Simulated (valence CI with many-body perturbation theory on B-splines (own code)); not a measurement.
The numbers below are computed, except where a source is named.
Fl CII: magnetic and hyperfine properties of the levels

Level of theory: valence CI with perturbative core correlation (CI+MBPT): three valence electrons over a frozen Dirac-Fock core [Ne], radial functions for each j: 11 s, 11 p, 9 d, 7 f, 5 g, 2 h, 1 i, with the one-electron correlation potential Σ1, the two-electron term Σ2, the three-electron term Σ3, Breit, model QED; selected CI, second order for the rest (own B-spline code, finite nucleus).

The last digits are not significant, and no measured levels were compared; by estimate large intervals hold to a few tenths of a per cent, small ones and those within an open d or f shell to about a per cent. The start configuration was taken from a lighter ion of the sequence.

A/g_I is the dipole constant over the nuclear g factor μ/I (μ in nuclear magnetons, uniformly magnetised nucleus), B/Q the quadrupole constant per barn. Both hold the static response of the core; the bare values leave it out. Large factors of s and p1/2 electrons are usually good to 5 to 10 %; those of open d and f shells near neutrality can be off by tens of per cent, and small factors of p3/2, d and f electrons come from cancelling terms and can be off by a factor of two or in sign, in half-filled shells by more. B is blank for J = 1/2, where it vanishes, and for nearly pure S terms. Energies count from the lowest level.

Levels are named by their leading jj configuration (3d3/2^4 stands for four electrons in 3d with j = 3/2), which in mixed levels can hold well under half, so a name can repeat and another be missing. Letters in brackets count levels of one name in rising energy.

```csv
Level,E (Ry),g,A/g_I (MHz),A/g_I bare,B/Q (MHz/b),B/Q bare
(3s^2 3p1/2) J=1/2,0.00,0.610,3.56e+07,3.51e+07,,
(3s 3p1/2^2) J=1/2,24.24,1.971,7.84e+07,7.70e+07,,
(3s^2 3p3/2) J=3/2,246.71,1.297,1050000,1040000,2430000,2410000
(3s 3p1/2 3p3/2) J=3/2 [a],266.51,1.562,1.27e+07,1.25e+07,2020000,2000000
(3s 3p1/2 3p3/2) J=5/2,268.91,1.293,2.34e+07,2.30e+07,2280000,2260000
(3s 3p1/2 3p3/2) J=3/2 [b],270.86,0.965,4620000,4580000,788000,785000
(3s 3p1/2 3p3/2) J=1/2,272.80,1.299,-3.63e+07,-3.57e+07,,
(3s^2 3d3/2) J=3/2,277.47,0.825,250000,284000,692000,694000
(3s 3p1/2 3d3/2) J=3/2 [a],292.94,0.593,-4640000,-4520000,590000,595000
(3s 3p1/2 3d3/2) J=5/2,295.66,0.975,2.31e+07,2.28e+07,376000,385000
(3p1/2^2 3p3/2) J=3/2,295.66,1.149,5820000,5730000,1650000,1630000
(3s 3p1/2 3d3/2) J=1/2,299.72,0.413,-3.71e+07,-3.65e+07,,
(3s 3p1/2 3d3/2) J=3/2 [b],301.57,1.229,1.58e+07,1.56e+07,766000,762000
(3s^2 3d5/2) J=5/2,319.22,1.167,261000,270000,437000,437000
(3p1/2^2 3d3/2) J=3/2,322.27,0.761,569000,584000,449000,458000
(3s 3p1/2 3d5/2) J=5/2 [a],339.44,1.332,6350000,6260000,409000,408000
(3s 3p1/2 3d5/2) J=7/2,341.52,1.201,1.65e+07,1.62e+07,291000,292000
(3s 3p1/2 3d5/2) J=5/2 [b],342.96,1.011,558000,581000,369000,368000
(3s 3p1/2 3d5/2) J=3/2,343.25,1.112,-2.24e+07,-2.20e+07,228000,228000
(3p1/2^2 3d5/2) J=5/2,368.31,1.168,176000,204000,376000,376000
(3s 3p3/2^2) J=5/2,514.71,1.424,1.66e+07,1.63e+07,159000,157000
(3s 3p3/2^2) J=1/2,519.61,1.936,7.86e+07,7.73e+07,,
(3s 3p3/2^2) J=3/2,520.47,1.168,-1.45e+07,-1.42e+07,-131000,-130000
(3s 3p3/2 3d3/2) J=5/2 [a],539.64,1.181,1.22e+07,1.20e+07,109000,108000
(3p1/2 3p3/2^2) J=3/2,540.97,1.411,1750000,1730000,-156000,-157000
(3s 3p3/2 3d3/2) J=1/2 [a],542.69,1.910,5.55e+07,5.45e+07,,
(3s 3p3/2 3d3/2) J=3/2 [a],542.93,1.210,-139000,-123000,152000,145000
(3p1/2 3p3/2^2) J=1/2,543.46,0.797,8950000,8840000,,
(3s 3p3/2 3d3/2) J=7/2,543.64,1.170,1.19e+07,1.17e+07,2860000,2850000
(3s 3p3/2 3d3/2) J=5/2 [b],544.14,1.104,2370000,2350000,1500000,1490000
(3s 3p3/2 3d3/2) J=3/2 [b],547.80,1.000,4360000,4310000,-1170000,-1160000
(3s 3p3/2 3d3/2) J=5/2 [c],549.01,0.990,-612000,-579000,943000,944000
(3s 3p3/2 3d3/2) J=1/2 [b],550.25,0.604,2.48e+07,2.44e+07,,
(3p1/2 3p3/2 3d3/2) J=5/2 [a],564.90,0.936,8190000,8080000,-176000,-171000
(3p1/2 3p3/2 3d3/2) J=3/2 [a],566.12,0.848,5010000,4950000,-1340000,-1330000
(3p1/2 3p3/2 3d3/2) J=1/2 [a],566.60,0.155,1.77e+07,1.75e+07,,
(3p1/2 3p3/2 3d3/2) J=7/2,567.15,0.976,5750000,5680000,2820000,2810000
(3p1/2 3p3/2 3d3/2) J=3/2 [b],569.97,0.859,-8480000,-8310000,150000,146000
(3p1/2 3p3/2 3d3/2) J=5/2 [b],570.26,1.073,778000,781000,1860000,1850000
(3p1/2 3p3/2 3d3/2) J=1/2 [b],570.84,1.701,2.40e+07,2.36e+07,,
```

Run time: the run behind this took 1.7 min of wall time on one thread of Arm Neoverse V1. The host was shared, so the time is rough.
